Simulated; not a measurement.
All-electron atom: At3+ in [Xe] 4f13 5d9 6s1 6p5 (not the ground configuration). Calculated with a radial shooting solver on a logarithmic mesh with Libxc functionals: scalar-relativistic Kohn-Sham, SCAN, spin-polarised, spherical densities, finite nucleus; open shells are filled with parallel spins first (spin-orbit coupling, left out, can overturn this in heavy ions); meta-GGA in the generalised Kohn-Sham scheme; Fermi nuclear charge, rms radius 5.5391 fm.

Local quantities along the radius. ELF = 1/(1 + alpha^2) is the electron localisation function; alpha = (tau - tau_W)/tau_unif compares the Pauli kinetic energy density with that of the uniform gas (summed over spins). tau is taken from the large components.

r (bohr)    ELF    alpha
0.000927  1.000  0.02160
0.001246  0.999  0.02394
0.001676  0.999  0.02753
0.002253  0.999  0.03317
0.003029  0.998  0.04241
0.004072  0.997  0.05851
0.005475  0.992  0.08881
0.007361  0.978   0.1515
0.009897  0.920   0.2941
0.01331   0.720   0.6243
0.01789   0.413    1.193
0.02405   0.349    1.367
0.03234   0.564   0.8791
0.04348   0.739   0.5949
0.05845   0.638   0.7538
0.07859   0.363    1.325
0.1057    0.502   0.9965
0.1421    0.714   0.6333
0.191     0.438    1.132
0.2568    0.368    1.312
0.348     0.712   0.6354
0.4679    0.542   0.9190
0.6291    0.326    1.439
0.8458    0.655   0.7250
1.137     0.494    1.013
1.529     0.324    1.446
2.055     0.633   0.7607
2.763     0.643   0.7448
3.715     0.200    2.002
4.995     0.006    13.00
6.716     0.000    225.9

On this mesh the ELF has minima near r = 0.021, 0.079, 0.22, 0.63, 1.5 bohr, which separate the shells, and maxima near 0.043 (0.74), 0.14 (0.71), 0.35 (0.71), 0.85 (0.66), 2.4 (0.69).

The calculation behind this needed 0.45 s of wall time on one thread (processor not recorded).
